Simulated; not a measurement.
Values are calculated unless marked as measured or tabulated.
Coulomb parameter of the 5f shell of the nobelium ion No+ in the model configuration [Rn] 5f13.5 7s1.5, as a second difference U = [E(n + 0.25) + E(n - 0.25) - 2 E(n)] / (0.25)^2 with all orbitals relaxed. "Bare": the charge of the atom changes with n. "Screened": the 7s shell takes up the change at fixed total charge, which measures U(5f,5f) + U(7s,7s) - 2 U(5f,7s). Level of theory: scalar-relativistic Kohn-Sham, BLYP, spin-unpolarised, spherical densities, point nucleus (a radial shooting solver on a logarithmic mesh with Libxc functionals). Estimate both.

Answer. U(bare) = 14.047 eV, U(screened by 7s) = 4.806 eV, against the Slater integral F0(5f,5f) = 24.089 eV with frozen orbitals.

Time and hardware: 5 timed runs behind this needed 0.2 to 0.21 s of wall time each (median 0.2 s), on one thread (processor not recorded).
